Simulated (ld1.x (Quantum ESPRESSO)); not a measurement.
lanthanum: TM pseudisation with PW91, scalar-relativistic reference atom.

```
Element                 : La (Z = 57)
Generator               : ld1.x (Quantum ESPRESSO) 7.5
Type                    : norm-conserving Troullier–Martins (Kleinman–Bylander form)
Functional              : PW91
Relativity              : scalar-relativistic
Frozen core             : [Kr] 4d10
Valence charge          : 11
Reference configuration : 4f0 5s2 5p6 5d1 6s0.5 6p0 (charge +1.5)
Partial waves           : 5s (bound): rc 1.95 bohr; 5p (bound): rc 2.35 bohr; 5d (bound): rc 3.65 bohr; 4f (bound, empty): rc 1.15 bohr
Local potential         : all-electron potential smoothed inside 2.70 bohr (lloc = -1)
Core correction         : Bessel-smoothed model core inside 0.70 bohr
```

Occupied shells without a wave of their own: 6s. They enter only through the test configuration that unscreens the potential, and ld1.x also counts them in the model core charge.

All-electron outer shells of the reference configuration (PW91, scalar-relativistic, ld1.x):

```csv
shell,level (eV),outermost node (bohr),outermost maximum (bohr)
4p,-209.22,0.34,0.63
4d,-113.08,0.32,0.68
5s,-48.09,0.77,1.41
5p,-31.51,0.83,1.58
4f,-13.54,–,0.75
5d,-11.55,0.95,2.16
6s,-10.88,1.84,3.51
6p,-7.64,2.15,4.29
```

Q: Does the generator finish with these settings?

A: Yes, a potential is produced.

Q: Estimate the cutoffs (Ry, on a coarse ladder) from which the occupation-weighted sum of valence levels, in a spherical-Bessel basis at the reference potential, stays within 10 and 1 mRy of its value at 400 Ry.

A: 40 Ry and 70 Ry. The cutoffs count occupied waves only; the empty 4f level needs 200 Ry at the loose tolerance.

Q: What does a ghost test show?

A: No extra level below or beside the all-electron valence levels (s, p, d, f tested).

Q: Tests: 4f0 5s2 5p6 5d1 6s2 6p0; 4f0 5s2 5p6 5d1 6s1 6p0; 4f0 5s2 5p6 5d1 6s0 6p0; 4f0 5s2 5p6 5d2 6s0 6p0; 4f0 5s2 5p6 5d1 6s1.5 6p0; 4f1 5s2 5p6 5d0 6s1 6p0; 4f0 5s2 5p5 5d1 6s2 6p0. Which has the largest error in its energy relative to the reference configuration, and how large is it?

A: 4f0 5s2 5p5 5d1 6s2 6p0, with -964 meV (all-electron minus pseudo) on +16.20 eV.

ld1.x takes every shell without a wave as core, so the model core holds the 6s electrons as well and exchange and correlation see them twice. This cancels in the reference configuration, but the file is broken for other ones, and its errors say nothing about a proper core correction.

Timing: the run behind this needed 2.4 s of wall time on one thread (processor not recorded).
